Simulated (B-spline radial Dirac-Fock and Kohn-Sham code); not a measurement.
Method: Dirac-Fock ΔSCF + Breit + QED. Computed with a B-spline atomic structure program. Free neutral atoms.

Problem. Order these X-ray lines by photon energy, lowest first.
A. At Lα1
B. Fr Lγ1
C. Mo Kβ3
D. Bi Lγ2
E. Lu Lβ2
F. Pb Lγ1

Solution. E (9046.3 eV), A (11424.8 eV), F (14760.3 eV), D (15580.8 eV), B (17297.2 eV), C (19585.5 eV).
